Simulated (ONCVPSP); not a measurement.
**Plane-wave convergence, ONCV potential for gallium**

* Element: gallium (Ga)
* Generator: ONCVPSP 4.0.1
* Type: optimised norm-conserving Vanderbilt (ONCV)
* Functional: PBE
* Relativity: scalar-relativistic
* Frozen core: [Ar]
* Valence charge: 13
* Reference configuration: 3d10 4s2 4p1
* Partial waves: 4s: rc 1.70 bohr, ncon 4, nbas 8, qcut 3.5 1/bohr, 2 projectors, debl 1.8 Ha; 4p: rc 1.75 bohr, ncon 3, nbas 6, qcut 4.6 1/bohr, 1 projector; 3d: rc 1.10 bohr, ncon 4, nbas 8, qcut 11.5 1/bohr, local; f scattering state at 0.31 Ha: rc 1.75 bohr, ncon 5, nbas 9, qcut 5.8 1/bohr, 2 projectors, debl 2.7 Ha
* Local potential: the d channel
* Core correction: none

Problem. For each optimised wave give the share of its norm inside rc, the residual kinetic energy above qcut (Ha) and the cutoffs (Ha) for errors of 10, 1, 0.1 and 0.01 mHa per electron.

Solution.

```csv
wave,norm inside rc,residual KE,10 mHa,1 mHa,0.1 mHa,0.01 mHa
4s,0.255,2.6e-03,4.6,9.5,45.8,58.3
s projector 2,0.101,6.9e-03,5.8,16.0,72.8,85.8
4p,0.100,1.0e-05,1.4,5.2,8.3,11.2
3d,0.796,1.5e-03,57.8,72.0,190.8,259.0
f projector 1,0.001,1.8e-06,0.9,1.9,5.4,11.9
f projector 2,0.272,9.7e-03,16.6,23.3,64.4,113.7
```

The occupied waves need 72 Ha and 191 Ha for 1 and 0.1 mHa. Rows with under 1 % of the norm inside rc give no meaningful cutoff. Note: ghosts flagged at negative energy: s at -178.3 eV, p at -103.6 eV; GHOST(+) flagged for f at 202.4 eV. A true bound ghost makes a file unfit for plane-wave use. 2 of 4 tests not solved or not reliable.

Cost: the ONCVPSP run behind this took 3.1 s on one thread (processor not recorded).
